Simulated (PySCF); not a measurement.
A GIAO shielding run with PySCF (density fitting, non-relativistic, gas phase) on `C(=C)([SiH2]OC(C)=S)S[SiH3]`, C₄H₁₀OS₂Si₂:

```
$ OMP_NUM_THREADS=1 python probes_run.py task.json out

{"job": {"kind": "nmr", "xc": "PBE0", "basis": "pcSseg-1"}, "charge": 0, "multiplicity": 1}
C      0.998124    -0.757717    -0.424730
C      1.040875     0.438607     0.148148
Si    -0.452323     1.488305     0.621937
O     -1.839636     0.861946    -0.040745
C     -2.520243    -0.197855     0.325462
C     -3.732129    -0.480777    -0.499741
S     -2.081938    -1.124092     1.589859
S      2.543128     1.289249     0.549864
Si     4.080143    -0.222778     0.551235
H      1.877046    -1.322022    -0.694734
H      0.050663    -1.223427    -0.641185
H     -0.562471     1.592474     2.070665
H     -0.482204     2.754361    -0.093972
H     -3.463374    -0.506460    -1.555381
H     -4.456660     0.322806    -0.365226
H     -4.178831    -1.424707    -0.202910
H      4.353308    -0.658439    -0.815166
H      3.613562    -1.323434     1.382750
H      5.203156     0.503211     1.116735
```

Hardware: 1 thread of an Arm Neoverse N1, shared host. The job also computes population analyses, field gradients.

**Question.** How large is the calculation?

**Answer.** 102 electrons, 231 basis functions and 1293 auxiliary functions.

**Question.** How long does it take, and how much memory does it need?

**Answer.** 110 s of wall time, with 14 SCF cycles and 5 response iterations; peak memory 1.1 GiB. Times on a shared host scatter by some tens of per cent.
